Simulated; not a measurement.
Reaction (redistribution): `B[SiH2]C=N` + `CO[SiH2]SC` → `BO[SiH2]SC` + `C[SiH2]C=N`

Calculated with an electronic-structure code (gas phase, PBE0-D4/def2-TZVP geometries, no zero-point term in ΔE). CBS: MP2 limit from def2 TZ/QZ plus the TZ coupled-cluster correction, frozen cores. DFT in def2-TZVPP. B3LYP here is the variant with VWN-RPA as its local correlation; programs differ in this. Each species was taken in one conformer, which may not be the lowest.

```json
{"level": "PBE-D4", "ΔE (kcal/mol)": "-56.9", "difference from CCSD(T)/CBS": "3.7"}
{"level": "r2SCAN-D4", "ΔE (kcal/mol)": "-59.6", "difference from CCSD(T)/CBS": "1.0"}
{"level": "PBE0-D4", "ΔE (kcal/mol)": "-58.4", "difference from CCSD(T)/CBS": "2.2"}
{"level": "B3LYP-D4", "ΔE (kcal/mol)": "-59.4", "difference from CCSD(T)/CBS": "1.2"}
{"level": "ωB97X-V", "ΔE (kcal/mol)": "-58.8", "difference from CCSD(T)/CBS": "1.8"}
{"level": "ωB97M-V", "ΔE (kcal/mol)": "-61.2", "difference from CCSD(T)/CBS": "-0.6"}
{"level": "B2PLYP", "ΔE (kcal/mol)": "-60.9", "difference from CCSD(T)/CBS": "-0.3"}
{"level": "PBE", "ΔE (kcal/mol)": "-56.9", "difference from CCSD(T)/CBS": "3.7"}
{"level": "r2SCAN", "ΔE (kcal/mol)": "-59.6", "difference from CCSD(T)/CBS": "1.0"}
{"level": "PBE0", "ΔE (kcal/mol)": "-58.3", "difference from CCSD(T)/CBS": "2.3"}
{"level": "B3LYP", "ΔE (kcal/mol)": "-59.4", "difference from CCSD(T)/CBS": "1.2"}
{"level": "HF/def2-TZVPP", "ΔE (kcal/mol)": "-59.8", "difference from CCSD(T)/CBS": "0.8"}
{"level": "MP2/def2-TZVPP", "ΔE (kcal/mol)": "-63.1", "difference from CCSD(T)/CBS": "-2.5"}
{"level": "SCS-MP2/def2-TZVPP", "ΔE (kcal/mol)": "-61.5", "difference from CCSD(T)/CBS": "-0.9"}
{"level": "CCSD/def2-TZVPP", "ΔE (kcal/mol)": "-60.1", "difference from CCSD(T)/CBS": "0.5"}
{"level": "CCSD(T)/def2-TZVPP", "ΔE (kcal/mol)": "-60.2", "difference from CCSD(T)/CBS": "0.4"}
{"level": "HF/def2-QZVPP", "ΔE (kcal/mol)": "-60.1", "difference from CCSD(T)/CBS": "0.5"}
{"level": "MP2/def2-QZVPP", "ΔE (kcal/mol)": "-63.4", "difference from CCSD(T)/CBS": "-2.8"}
{"level": "SCS-MP2/def2-QZVPP", "ΔE (kcal/mol)": "-61.9", "difference from CCSD(T)/CBS": "-1.3"}
{"level": "HF/CBS(def2)", "ΔE (kcal/mol)": "-60.1", "difference from CCSD(T)/CBS": "0.5"}
{"level": "MP2/CBS(def2)", "ΔE (kcal/mol)": "-63.5", "difference from CCSD(T)/CBS": "-2.9"}
{"level": "CCSD/CBS(def2)", "ΔE (kcal/mol)": "-60.4", "difference from CCSD(T)/CBS": "0.2"}
{"level": "CCSD(T)/CBS", "ΔE (kcal/mol)": "-60.6", "difference from CCSD(T)/CBS": "0"}
```

Largest T1 diagnostic among the species: 0.014.

From PBE to PBE0 (25 % exact exchange), in def2-TZVPP and without D4, ΔE moves by −1.4 kcal/mol.

CCSD(T)/CBS has its own doubt, a few kJ/mol and more with outer-core shells, so smaller differences from it don't rank the levels.

Wall times of runs on species here (10 to 13 atoms): PBE-D4/def2-TZVPP single point (4 runs), 2.6 to 10 s each on 2 to 4 threads, plus one NVIDIA H100 GPU for one of the runs; r2SCAN-D4/def2-TZVPP single point (4 runs), 4.5 to 15 s each on 2 to 4 threads, plus one NVIDIA H100 GPU for one of the runs; MP2/def2-QZVPP single point (4 runs), 16 to 47 s each on 2 to 4 threads, plus one NVIDIA H100 GPU for one of the runs; CCSD(T)/def2-TZVPP single point (4 runs), 20 s to 7.7 min each on 2 to 4 threads, plus one NVIDIA H100 GPU for one of the runs. They ran on various AMD EPYC and Arm Neoverse processors. The hosts and some GPUs were shared with other jobs. The program was a development build.
